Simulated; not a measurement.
Two isomers of C2H6F2Si: A = `C[SiH2]C(F)F`, B = `C[Si](C)(F)F`.

Isolated molecules relaxed with PBE0-D4/def2-TZVP; ΔE leaves out vibrations. CCSD(T)/CBS is the MP2 limit (def2-TZVPP, def2-QZVPP) plus CCSD(T) − MP2 in def2-TZVPP, frozen cores. Functionals use def2-TZVPP. B3LYP here is the variant with VWN-RPA as its local correlation; programs differ in this. One conformer a species, not always the lowest.

(1) Which isomer does CCSD(T)/CBS put lower? Give the gap. (Estimate.)

(2) Give E(B) − E(A) in kJ/mol with B3LYP-D4, HF/def2-TZVPP, B2PLYP, r2SCAN-D4, CCSD(T)/def2-TZVPP, PBE0-D4, ωB97M-V. (Best estimate.)

Largest T1 diagnostic: 0.012.

Answers

(1) The program gave: B, by 490.0 kJ/mol.

(2) The program gave: B3LYP-D4 -470.2, HF/def2-TZVPP -484.7, B2PLYP -481.5, r2SCAN-D4 -477.9, CCSD(T)/def2-TZVPP -481.5, PBE0-D4 -465.1, ωB97M-V -476.1. None reverses the order clearly.

From PBE to PBE0 (25 % exact exchange), in def2-TZVPP and without D4, E(B) − E(A) moves by −16.1 kJ/mol.

Wall-clock times of runs on species here (11 atoms): PBE0-D4/def2-TZVPP single point (2 runs), 2.1 to 2.6 s each; CCSD(T)/def2-TZVPP single point (2 runs), 82 s to 2.7 min each. They ran on 4 threads of Arm Neoverse V2 or Intel Xeon at 2.6 GHz. The hosts were shared, so the times are rough. The program was a development build.
